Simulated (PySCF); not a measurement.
**How methods differ on the ionisation energy of Hs⁸⁷⁺**

Hs⁸⁷⁺ [Ar] 3d3 (4F) → Hs⁸⁸⁺ [Ar] 3d2 (3F), as a difference of total energies. Calculation: PySCF 2.14, in an uncontracted even-tempered set (16 s from 34 bohr⁻², ratio 2.5; 10 p from 44 bohr⁻², ratio 2.5; 7 d from 44 bohr⁻², ratio 2.5; 4 f from 160 bohr⁻², ratio 2.7; 3 g from 240 bohr⁻², ratio 2.7); the non-relativistic Hamiltonian (point nucleus). Correlated levels: outer shells: [Ne] frozen; virtual orbitals above 40 to 60 times the deepest correlated orbital energy dropped. The calculations carry no spin-orbit coupling.

```
                method  ionisation energy (eV)
                   UHF                 12710.7
                   LDA                 12707.0
                   PBE                 12707.9
                  PBE0                 12709.1
                r2SCAN                 12711.6
                  MN15                 12704.1
                  TPSS                 12704.9
    MP2 (outer shells)                 12709.2
SCS-MP2 (outer shells)                 12708.8
```

Spin-orbit coupling is strong in these open shells (close to jj coupling). The scalar numbers leave it out and a first-order estimate fails, so it can dominate the gap to the real levels.

All relativistic terms are absent from these numbers, so their closeness to the reference says little about the methods.

For comparison: 13130 ± 250 eV (theoretical estimate listed by NIST; NIST Atomic Spectra Database, ionization energies).
